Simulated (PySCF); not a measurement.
Compound: C₃H₉PSi.
Atom-mapped SMILES: `[CH3:1][Si:2]1([PH2:3])[CH2:4][CH2:5]1` (hydrogens: H6, H7, H8 on C1; H9, H10 on P3; H11, H12 on C4; H13, H14 on C5)

The same species was optimised twice, with GFN2-xTB and with PBE0-D3(BJ)/def2-SVP (PySCF), and the same property calculations (PySCF, gas phase) were run on both structures.

```tsv
coordinate	GFN2-xTB	PBE0-D3(BJ)/def2-SVP	change
P3–H10 (Å)	1.386	1.430	+0.044
P3–H9 (Å)	1.386	1.430	+0.044
C1–Si2 (Å)	1.907	1.872	-0.035
Si2–C4 (Å)	1.890	1.862	-0.028
Si2–C5 (Å)	1.889	1.862	-0.027
C1–H7 (Å)	1.085	1.101	+0.016
C5–H13 (Å)	1.080	1.096	+0.016
C4–H12 (Å)	1.080	1.096	+0.016
C5–H14 (Å)	1.080	1.095	+0.015
C4–H11 (Å)	1.080	1.096	+0.016
C1–H6 (Å)	1.086	1.101	+0.015
C1–H8 (Å)	1.086	1.101	+0.015
Si2–P3 (Å)	2.238	2.243	+0.005
C4–C5 (Å)	1.536	1.540	+0.004
P3–Si2–C5 (°)	116.4	114.8	-1.6
H9–P3–H10 (°)	91.9	93.3	+1.4
Si2–C4–H12 (°)	120.2	118.9	-1.3
P3–Si2–C4 (°)	116.2	114.9	-1.3
Si2–C5–H13 (°)	119.9	118.7	-1.2
C1–Si2–C4 (°)	118.5	119.7	+1.2
Si2–C1–H7 (°)	110.8	109.7	-1.1
C1–Si2–C5 (°)	118.4	119.4	+1.0
```

Rotational constants: A = 3814, B = 2268, C = 1643 MHz (GFN2-xTB) against A = 3852, B = 2303, C = 1675 MHz (PBE0-D3(BJ)/def2-SVP).

On the GFN2-xTB structure: HOMO (eV) -6.68 [PBE0/pcSseg-1]; LUMO (eV) 0.51 [PBE0/pcSseg-1]; dipole (D) 1.56 [PBE0/pcSseg-1]; GIAO shielding of C1 (ppm) 186.7 [PBE0/pcSseg-1]; GIAO shielding of Si2 (ppm) 453.3 [PBE0/pcSseg-1]; GIAO shielding of P3 (ppm) 608.0 [PBE0/pcSseg-1]; GIAO shielding of C4/C5 (mean) (ppm) 186.7 [PBE0/pcSseg-1].

**Question.** What do these properties become on the PBE0-D3(BJ)/def2-SVP structure?

**Answer.** 
| property | level | on GFN2-xTB | on PBE0-D3(BJ)/def2-SVP | change |
| --- | --- | --- | --- | --- |
| HOMO (eV) | PBE0/pcSseg-1 | -6.68 | -6.70 | -0.02 |
| LUMO (eV) | PBE0/pcSseg-1 | 0.51 | 0.49 | -0.02 |
| dipole (D) | PBE0/pcSseg-1 | 1.56 | 1.66 | +0.10 |
| energy, GFN2-xTB geometry as zero (kcal/mol) | PBE0/pcSseg-1 | 0.0 | -2.1 | -2.1 |
| GIAO shielding of C1 (ppm) | PBE0/pcSseg-1 | 186.7 | 185.3 | -1.4 |
| GIAO shielding of Si2 (ppm) | PBE0/pcSseg-1 | 453.3 | 449.7 | -3.6 |
| GIAO shielding of P3 (ppm) | PBE0/pcSseg-1 | 608.0 | 584.0 | -24.0 |
| GIAO shielding of C4/C5 (mean) (ppm) | PBE0/pcSseg-1 | 186.7 | 186.4 | -0.3 |

The heavy atoms differ by 0.024 Å rms after alignment. Among all bonds P3–H9 and P3–H10 change most and about equally (+0.044 Å). Changes are differences of the printed values. Neither structure is proved a minimum here.

Conformer computed: `[CH3:1][Si:2]1([PH2:3])[CH2:4][CH2:5]1`: H–P3–Si2–C1 -48°, H–P3–Si2–C1 46°.

Wall times with 14 atoms in the input: PBE0/pcSseg-1 NMR shielding (2 runs), 10 to 11 s each; PBE0-D3(BJ)/def2-SVP geometry optimisation, 45 s. They ran on one thread of Arm Neoverse V1 or Intel Xeon Platinum 8488C (where recorded). Each time covers all that its run computed. Some hosts were shared with other jobs, which can slow a run.
